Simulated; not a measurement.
Reactions of BF2GeH3, SMILES `F[BH][GeH2][F]`.

Program: an electronic-structure code. Geometries: PBE0-D4/def2-TZVP. ΔE: electronic, gas phase. CCSD(T)/CBS is the MP2 limit (def2-TZVPP, def2-QZVPP) plus CCSD(T) − MP2 in def2-TZVPP, frozen cores. This one scheme is used for every species. Functionals use def2-TZVPP. For Br, Ge outer-core shells are correlated without core-valence functions, which leaves a few kJ/mol of doubt a bond. Scalar relativity is left out up to krypton. One conformer a species, not always the lowest.

```tsv
reaction	CCSD(T)/CBS(def2) (eV)
`F[BH][GeH2][F]` + `OC(F)(F)F` → `FBOC(F)(F)F` + `[F][GeH3]`	?
`F[BH][GeH2][F]` + `O[SiH2]O` → `O[SiH2]OBF` + `[F][GeH3]`	-1.72
`F[BH][GeH2][F]` + CH₄ → `C[BH][GeH2][F]` + H–F	1.30
`F[BH][GeH2][F]` + `BO` → `BOBF` + `[F][GeH3]`	-1.48
`F[BH][GeH2][F]` + HBr → `[F][GeH2][Br]` + `BF`	?
`F[BH][GeH2][F]` → `BF` + `[F][GeH]`	0.97
`F[BH][GeH2][F]` + CH₄ → `[CH3][GeH2][F]` + `BF`	?
`F[BH][GeH2][F]` + H–F → `[F][GeH2][F]` + `BF`	-0.87
`F[BH][GeH2][F]` + `O[SiH3]` → `[F][GeH2][O][SiH3]` + `BF`	-0.80
`F[BH][GeH2][F]` + H₂S → `F[BH][GeH2][SH]` + H–F	0.00
```

Problem. Fill in the missing values. (Estimate.)

Solution. The program gave: `F[BH][GeH2][F]` + `OC(F)(F)F` → `FBOC(F)(F)F` + `[F][GeH3]`: -1.55 eV; `F[BH][GeH2][F]` + HBr → `[F][GeH2][Br]` + `BF`: -1.06 eV; `F[BH][GeH2][F]` + CH₄ → `[CH3][GeH2][F]` + `BF`: -0.13 eV.

Largest T1 diagnostic: 0.014, for `[F][GeH]`.

Wall times of runs on species here (2 to 10 atoms): PBE0-D4/def2-TZVPP single point (21 runs), 0.15 to 3.6 s each; PBE0-D4/def2-TZVP vibrational analysis (20 runs), 1.2 s to 2.6 min each. They ran on 2 to 4 threads of various AMD EPYC, Arm Neoverse and Intel Xeon processors (where recorded). Some hosts were shared with other jobs. The program was a development build.
